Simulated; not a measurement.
Charge is removed step by step from the 4s down level of neutral iron, starting from [Ar] 3d6 4s(up 1, down 1). Method: scalar-relativistic Kohn-Sham, PBE, spin-polarised, spherical densities, finite nucleus; open shells are filled with parallel spins first; Fermi nuclear charge, rms radius 3.7377 fm; computed with a radial shooting solver on a logarithmic mesh with Libxc functionals. At the starting occupation the eigenvalue is -4.851 eV. Estimate the energy to remove one whole electron from this level, the eigenvalue at the end, and how far E(n) bends from a straight line.

Answer. Delta-SCF 7.836 eV; final eigenvalue -10.849 eV; the deviation from the straight line is -0.757 eV at 0.5 electron removed, the largest on the grid computed. Slater's transition state (half an electron removed) gives 7.815 eV. Integrating minus the eigenvalue over the occupation (Janak's theorem) gives 7.836 eV. In this scalar-relativistic scheme the density is built from large components alone, so the theorem holds only approximately. The mean slope of the eigenvalue, de/dn, is 6.00 eV per electron. Ionisation energy of Fe in the NIST Atomic Spectra Database: 7.902 eV (measured).

Timing: 11 timed runs behind this needed 0.12 to 0.15 s of wall time each (median 0.14 s), on one thread (processor not recorded).
